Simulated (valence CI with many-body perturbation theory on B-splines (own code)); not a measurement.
## Bh92+: fill in the table

Method: valence CI with perturbative core correlation (CI+MBPT): five valence electrons over a frozen Dirac-Fock core [Ne], radial functions for each j: 11 s, 11 p, 10 d, 8 f, 5 g, 2 h, with the one-electron correlation potential Σ1, the two-electron term Σ2, the three-electron term Σ3, Breit, model QED; selected CI, second order for the rest, scaled by the run's own slope (own B-spline code, finite nucleus).

No measured spectrum was set against this ion. As an estimate, large intervals hold to a few tenths of a per cent, small ones and those within an open d or f shell to about a per cent. Among the levels kept, up to 3900 cm⁻¹ of a level comes from second order outside the variational space, and about a tenth of that is noise between levels of different J, which matters for small intervals.

| Level | E (eV) |
| --- | --- |
| (3s^2 3p1/2^2 3p3/2) J=3/2 | 0.0 |
| (3s^2 3p1/2^2 3d3/2) J=3/2 | 372.4 |
| (3s^2 3p1/2^2 3d5/2) J=5/2 | 837.3 |
| (3s^2 3p1/2 3p3/2^2) J=3/2 | 2280.9 |
| (3s^2 3p1/2 3p3/2^2) J=5/2 | ? |
| (3s^2 3p1/2 3p3/2^2) J=1/2 | ? |
| (3s 3p1/2^2 3p3/2^2) J=5/2 | 2604.1 |
| (3s^2 3p1/2 3p3/2 3d3/2) J=3/2 [a] | 2634.2 |
| (3s^2 3p1/2 3p3/2 3d3/2) J=5/2 [a] | ? |
| (3s^2 3p1/2 3p3/2 3d3/2) J=1/2 [a] | 2647.3 |
| (3s^2 3p1/2 3p3/2 3d3/2) J=1/2 [b] | 2655.6 |
| (3s^2 3p1/2 3p3/2 3d3/2) J=3/2 [b] | 2657.5 |
| (3s^2 3p1/2 3p3/2 3d3/2) J=7/2 | 2662.2 |
| (3s^2 3p1/2 3p3/2 3d3/2) J=5/2 [b] | 2718.4 |
| (3s^2 3p1/2 3p3/2 3d3/2) J=1/2 [c] | ? |
| (3s^2 3p1/2 3p3/2 3d3/2) J=3/2 [c] | ? |
| (3s 3p1/2^2 3p3/2 3d3/2) J=5/2 [a] | ? |
| (3s 3p1/2^2 3p3/2 3d3/2) J=3/2 [a] | 2973.7 |
| (3s 3p1/2^2 3p3/2 3d3/2) J=1/2 [a] | 2979.5 |
| (3s 3p1/2^2 3p3/2 3d3/2) J=7/2 | 2989.8 |

Levels are named by their leading jj configuration (3d3/2^4 stands for four electrons in 3d with j = 3/2), which in mixed levels can hold well under half, so a name can repeat and another be missing. Letters in brackets count levels of one name in rising energy.

(1) The levels stand in rising order. What does the calculation give for the missing energies?

Results:

(1) (3s^2 3p1/2 3p3/2^2) J=5/2 2296.7; (3s^2 3p1/2 3p3/2^2) J=1/2 2322.8; (3s^2 3p1/2 3p3/2 3d3/2) J=5/2 [a] 2645.0; (3s^2 3p1/2 3p3/2 3d3/2) J=1/2 [c] 2743.8; (3s^2 3p1/2 3p3/2 3d3/2) J=3/2 [c] 2752.1; (3s 3p1/2^2 3p3/2 3d3/2) J=5/2 [a] 2971.3.

Cost: the calculation behind this needed 2.5 min of wall time on one thread of Arm Neoverse V1. The host was shared with other jobs, which can slow a run.
